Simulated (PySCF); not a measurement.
OZr (SMILES [O]=[Zr]), singlet, geometry from GFN2-xTB (such geometries of metal compounds can be far from the true shape) (core potentials on Zr), with bond 1-2 at 1.6 times its length. The run is spin-restricted (closed shell); open-shell solutions, which may lie lower at such a stretched bond, were not tried.

Here is a job for PySCF.
```python
from pyscf import gto, scf, dft

mol = gto.Mole()
mol.atom = '''
    Zr    0.00000000    0.00000000   -1.34304741
    O     0.00000000    0.00000000    1.45983413
'''
mol.basis = 'def2-sv(p)'
mol.ecp = {'Zr': 'def2-sv(p)'}
mol.verbose = 4
mol.build()

mf = dft.RKS(mol)
mf.xc = 'b3lyp'
mf.kernel()
mf.analyze()
```

Problem. Give the number of basis functions at the level B3LYP/def2-SV(P) run with PySCF.

Solution. 38

Problem. What total energy does B3LYP/def2-SV(P) give?

Solution. -121.9215 Eh

Problem. Estimate the nuclear repulsion energy that B3LYP/def2-SV(P) returns for this input.

Solution. 18.1246 Eh
